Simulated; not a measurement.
Results of a calculation; reference values are marked as such.
Ra68+, 20 electrons, occupied as [Ar] 3d2.

Level of theory: scalar-relativistic Kohn-Sham, SCAN, spin-unpolarised, spherical densities, finite nucleus; meta-GGA in the generalised Kohn-Sham scheme; Fermi nuclear charge, rms radius 5.7211 fm (a radial shooting solver on a logarithmic mesh with Libxc functionals).

Energy parts (hartree):
total: -19783.4082
kinetic: 23542.7382
electron-nucleus: -45207.3711
Hartree: 2118.0669
exchange-correlation: -236.8421

Orbitals (lengths in bohr, moments of r in powers of bohr):
| orbital | occ. | eigenvalue (hartree) | <r> |
|---|---|---|---|
| 1s | 2 | -4029.557 | 0.01456 |
| 2s | 2 | -899.1240 | 0.06077 |
| 2p | 6 | -788.8604 | 0.05590 |
| 3s | 2 | -347.1498 | 0.1500 |
| 3p | 6 | -315.2263 | 0.1508 |
| 3d | 2 | -290.1694 | 0.1346 |

The highest occupied level is 3d at -7895.9 eV. Summed over all electrons, <r^2> = 0.2833 bohr^2, which gives a Langevin (diamagnetic) susceptibility term of -0.224 x 10^-6 cm^3/mol. The density falls to 0.001 e/bohr^3 at r = 0.49 bohr. For comparison, the ionisation energy in NIST's Atomic Spectra Database is 8080 eV (theoretical). In exact Kohn-Sham theory the highest level is minus the ionisation energy, but local and semilocal functionals leave it too shallow, through self-interaction and a potential that decays too fast; potentials with the right tail come closer. The electron density at the nucleus is 4.825e+06 e/bohr^3 (large components only).

Beside tabulated values, note that spin-unpolarised runs miss the spin-polarisation part of the exchange energy of open shells, and scalar-relativistic runs lack spin-orbit coupling.

Cost: the run behind this took 0.14 s of wall time on one thread (processor not recorded).
